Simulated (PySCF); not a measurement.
**Structure from 2D NMR**

Compound of formula C$_{7}$H$_{6}$FNO. Correlations simulated from computed shifts and the bond graph:

HSQC (one-bond C–H):
```csv
δH,δC
8.33,134.3
8.04,134.5
7.79,126.9
6.84,113.9
6.10,121.7
5.92,121.7
```

COSY cross peaks (H two or three bonds apart, from the bond graph; peaks can be absent where the dihedral angle is near 90°):
```csv
δH,δH
8.04,6.10
8.04,5.92
7.79,6.84
6.10,5.92
```

HMBC (two and three bonds, from the bond graph):
```csv
δH,δC
8.33,"171.0, 149.5, 113.9"
8.04,"149.5, 126.9, 121.7"
7.79,"171.0, 149.5, 134.5, 113.9"
6.84,"171.0, 149.5, 134.3, 126.9"
6.10,"149.5, 134.5"
5.92,"149.5, 134.5"
```

Carbons without hydrogens: δ 171.0, 149.5.

[PySCF 2.14.0 with density-fitted response routines: NMR shieldings at PBE0/pcSseg-1/GIAO; coordinates at the GFN2-xTB level; non-relativistic Hamiltonian; gas phase; one computed conformer]

References, each an isolated molecule treated in the same way: 1H (31.72 ppm), 13C (186.93 ppm) vs TMS.

Exchangeable hydrogens are left out of these lists.

Q: Work out the connectivity.

A: SMILES C=Cc1ccc(F)c[n+]1[O-].

Atoms are numbered as in `[CH2:1]=[CH:2][c:3]1[cH:4][cH:5][c:6]([F:7])[cH:8][n+:9]1[O-:10]`; H(Xn) means a hydrogen on atom n. Ha(C1) is cis to C3; Hb(C1) is trans to C3.

1. δC 171.0 is C6, an aromatic carbon bearing fluorine.
2. δC 149.5 is C3, a substituted aromatic carbon next to a ring nitrogen.
3. δC 134.5 is C2, an alkene CH (δH 8.04).
4. δC 134.3 is C8, an aromatic CH next to a ring nitrogen (δH 8.33).
5. δC 126.9 is C4, an aromatic CH (δH 7.79).
6. δC 121.7 is C1, a terminal =CH2 carbon (δH 6.10, 5.92).
7. δC 113.9 is C5, an aromatic CH (δH 6.84).
8. HMBC from δH 8.33 reaches the proton-free carbons C6, C3.
9. HMBC from δH 8.04 reaches the proton-free carbon C3.
10. HMBC from δH 7.79 reaches the proton-free carbons C6, C3.
11. HMBC from δH 6.84 reaches the proton-free carbons C6, C3.
12. COSY links 8.04–6.10, 8.04–5.92, 7.79–6.84, 6.10–5.92.

This is the structure that produced the data.

Shifts are as computed. Against solution values, carbons near 30 ppm lie about +3 ppm off and those near 130 ppm about +5 ppm. Of 1211 compounds with measured shifts, 218 miss one by over three times the rms of a fit or turn the order of signals round; such compounds aren't used in these exercises.

Cost: the PBE0/pcSseg-1 NMR shielding run behind this (16 atoms in its input) took 2.1 min of wall time on one thread (processor not recorded).
